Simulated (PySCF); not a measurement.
Ga(F)(OH)2(SH2) (FGaH₄O₂S), SMILES S.[OH][Ga]([OH])[F] (of its parts, which are bonded in the computed structure), neutral, multiplicity 1. Atoms are numbered in the order given.

```xyz
9

Ga     0.4642    -0.0015    -0.2553
F      0.8034     1.5832     0.4966
O      1.5901    -1.3822     0.0185
H      2.1849    -1.1902     0.7670
O     -0.5432     0.0649    -1.7669
H     -0.2565    -0.6096    -2.4096
S     -1.7605    -0.1860     1.1237
H     -1.5684     1.1579     1.2681
H     -2.1885    -0.0438    -0.1719
```

Geometry optimised at PBE-D3(BJ)/def2-SVP. The structure was generated by enumeration; whether it is a known compound was not checked. The values are those of a single conformer.

Method: PBE-D3(BJ)/def2-SVP (PySCF).

Frequencies are harmonic and unscaled.

```
mode  ν (cm⁻¹)  IR (km/mol)   moving atoms (share of kinetic energy)
----  --------  -----------  ---------------------------------------
1           38          1.4  F 31 %, O 23 %, H 22 %, S 14 %, Ga 10 %
2           94          8.1                           O 58 %, S 22 %
3          135         41.7  H 40 %, O 18 %, F 17 %, Ga 13 %, S 12 %
4          159          7.4            O 56 %, H 19 %, Ga 9 %, F 9 %
5          163          4.7  S 41 %, F 22 %, Ga 14 %, O 12 %, H 11 %
6          205         65.2          O 34 %, Ga 28 %, F 21 %, H 15 %
7          214         12.4                           H 67 %, S 15 %
8          227         79.8                  H 59 %, O 20 %, Ga 10 %
9          264         71.2                            H 89 %, O 9 %
10         392         59.0                                   H 87 %
11         439         77.1                                   H 90 %
12         606         15.1                           O 60 %, F 37 %
13         674         76.6                  F 38 %, O 34 %, Ga 25 %
14         695         88.0                          O 68 %, Ga 26 %
15         816         48.4                                   H 92 %
16         840        111.6                            H 90 %, O 8 %
17        1154          0.1                                   H 97 %
18        2536         39.2                                   H 97 %
19        2609         14.5                                   H 97 %
20        3733         53.6                                   H 94 %
21        3738         47.5                                   H 94 %
```
